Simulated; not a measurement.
The geometry is a symmetric top (two equal second moments of its nuclear charge) and had no frequency check at the DFT level, so a distortion to lower symmetry isn't ruled out.

B3LYP has the VWN-RPA correlation part, as in Gaussian. 

Cartesian coordinates (Å):
SMILES: [OH][Ge]([OH])[OH]
```xyz
7

O     -0.9892    -1.0730    -0.7974
Ge    -0.2396    -0.0560     0.4756
O     -0.2995     1.6301    -0.1331
O      1.4952    -0.5092     0.5198
H     -1.8652    -0.7502    -1.0554
H      0.2764     2.2225     0.3722
H      1.6219    -1.4643     0.6185
```
Charge 0, spin multiplicity 2.

**Question.** What is the computed total energy, highest occupied spin orbital and dipole moment (B3LYP-D3(BJ)/def2-TZVP // B3LYP-D3(BJ)/def2-SVP)?

**Answer.** 
- total energy: -2304.6824 Ha
- highest occupied spin orbital: -6.34 eV
- dipole moment: 1.81 D
